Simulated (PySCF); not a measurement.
Gas-phase reaction: 3 SnF₂ + Sn(CH₃)₄ + 3 H₂ = 4 SnH₄ + 2 C₂HF₃

Energies from PySCF (xtb for GFN2), thermal terms from the rigid-rotor harmonic-oscillator model, ideal gas at 1 bar. † marks an energy on the PBE0/def2-TZVP geometry and frequencies; other levels use their own. CCSD(T) freezes the core. All species are closed-shell singlets. B3LYP is the form with VWN-RPA correlation. Sn: scalar-relativistic def2 core potential, no spin-orbit coupling. CCSD(T) isn't extrapolated to the basis-set limit.

| level | ΔH°(298 K), kJ |
|---|---|
| B3LYP/def2-TZVP† | 1184 |
| CCSD(T)/def2-SVP† | 983 |
| GFN2-xTB | 1101 |
| HF/def2-TZVP† | ___ |
| M06-2X/def2-TZVP† | ___ |
| PBE/def2-TZVP† | ___ |
| PBE0/def2-TZVP | 1108 |
| r2SCAN/def2-TZVP† | ___ |
| LDA/def2-TZVP† | 991 |

Task: What belongs in the gaps?

Result: 
- HF/def2-TZVP†, ΔH°(298 K), kJ: 1035
- M06-2X/def2-TZVP†, ΔH°(298 K), kJ: 1250
- PBE/def2-TZVP†, ΔH°(298 K), kJ: 1159
- r2SCAN/def2-TZVP†, ΔH°(298 K), kJ: 1162
